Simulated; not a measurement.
Reaction R1 → P1 + P2, each structure at its B3LYP-D3(BJ)/def2-TZVP stationary point, reached from a drawn start (curvature not checked).
R1, FH7OSi2 (SMILES F.[SiH3]O[SiH3]) (charge 0, multiplicity 1, Z-matrix in Å and degrees):
```
O
Si 1 1.6645
Si 1 1.6645 2 135.37
H 2 1.4734 1 107.04 3 -180.00
H 3 1.4734 1 107.04 2 180.00
H 3 1.4791 5 110.94 1 -119.00
H 3 1.4791 5 110.94 6 -122.00
H 2 1.4791 4 110.94 1 119.00
H 2 1.4791 4 110.94 8 122.00
H 1 1.7338 2 112.31 4 0.00
F 10 0.9402 5 116.37 3 180.00
```
P1, FH3Si (SMILES F[SiH3]) (charge 0, multiplicity 1):
```xyz
5

Si    -0.04233     0.00111    -0.00934
F      1.52552    -0.04013     0.33675
H     -0.38344     1.36893    -0.45038
H     -0.30448    -0.97415    -1.08727
H     -0.79537    -0.35577     1.21024
```
P2, H4OSi (SMILES O[SiH3]) (charge 0, multiplicity 1, Z-matrix in Å and degrees):
```
Si
O 1 1.6528
H 2 0.9599 1 118.61
H 1 1.4758 2 105.81 3 -179.78
H 1 1.4842 4 109.90 2 120.67
H 1 1.4842 4 109.92 5 118.67
```

P less R. No zero-point or thermal terms. One arrangement of each flexible species, with no search for the lowest. No counterpoise correction.

Frozen-core correlation throughout.

The values were computed with an electronic-structure code (Gaussian orbitals). All values are computed, each at the level named.

Total energies in hartree:

```
structure  PBE/def2-TZVPPD  B3LYP/def2-TZVPPD  CCSD(T)/aug-cc-pV(T+d)Z
---------  ---------------  -----------------  -----------------------
R1             -757.943650        -758.495977              -757.296635
P1             -390.987129        -391.271577              -390.659117
P2             -366.957647        -367.227852              -366.635122
```

### Question
Work out the reaction energy at each level in meV (1 hartree = 27211.38625 meV), and say how far PBE/def2-TZVPPD lies from CCSD(T)/aug-cc-pV(T+d)Z.

### Answer
- PBE/def2-TZVPPD: (-390.987129) + (-366.957647) − (-757.943650) = -0.001126 hartree = -30.6 meV
- B3LYP/def2-TZVPPD: (-391.271577) + (-367.227852) − (-758.495977) = -0.003452 hartree = -93.9 meV
- CCSD(T)/aug-cc-pV(T+d)Z: (-390.659117) + (-366.635122) − (-757.296635) = 0.002396 hartree = 65.2 meV
PBE/def2-TZVPPD less CCSD(T)/aug-cc-pV(T+d)Z: -95.8 meV, and the two differ in sign. CCSD(T)/aug-cc-pV(T+d)Z is the level counted from, the highest shown, and no exact or measured value.

The program is an electronic-structure code.
